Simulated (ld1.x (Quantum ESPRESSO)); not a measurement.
Building the ultrasoft potential for tin (Sn) (PBEsol, scalar-relativistic).

```
Element                 : Sn (Z = 50)
Generator               : ld1.x (Quantum ESPRESSO) 7.5
Type                    : ultrasoft
Functional              : PBEsol
Relativity              : scalar-relativistic
Frozen core             : [Kr] 4d10
Valence charge          : 4
Reference configuration : 5s1.75 5p2.25
Partial waves           : 5s (bound): rcut 2.05, rcutus 2.45 bohr; 5s channel at 0.2 Ry: rcut 2.05, rcutus 2.45 bohr; 5p (bound): rcut 2.00, rcutus 2.75 bohr; 5p channel at 3.3 Ry: rcut 2.00, rcutus 2.75 bohr
Local potential         : all-electron potential smoothed inside 2.75 bohr (lloc = -1)
Core correction         : Bessel-smoothed model core inside 2.36 bohr
Augmentation charge     : PSQ, inside the norm-conserving radii
```

All-electron outer shells of the reference configuration (PBEsol, scalar-relativistic, ld1.x):

```tsv
shell	level (eV)	outermost node (bohr)	outermost maximum (bohr)
4p	-89.96	0.41	0.79
4d	-26.17	0.39	0.88
5s	-10.82	0.98	2.01
5p	-3.87	1.09	2.55
```

**Question.** Does the generator finish with these settings?

**Answer.** Yes, a potential is produced and its reference levels are reproduced.

**Question.** Estimate the cutoffs (Ry, on a coarse ladder) from which the occupation-weighted sum of valence levels, in a spherical-Bessel basis at the reference potential, stays within 10 and 1 mRy of its value at 400 Ry.

**Answer.** 6 Ry and 10 Ry.

**Question.** What does a ghost test show?

**Answer.** No extra level below or beside the all-electron valence levels (s, p, d, f tested).

**Question.** Is the overlap operator S = 1 + Σ q|β⟩⟨β| positive definite (Bessel basis up to 400 Ry)?

**Answer.** Yes: its lowest eigenvalue is 0.35 (s channel).

**Question.** Which valence shell sets the plane-wave cutoff?

**Answer.** 5p: its level needs 8 Ry to come within 1 mRy, against 6 Ry for 5s.

Its largest configuration-test error is -69 meV (5s2 5p0). Test run stopped at test 6 of 7 (negative rho).

The run behind this took 1.4 s of wall time on one thread (processor not recorded).
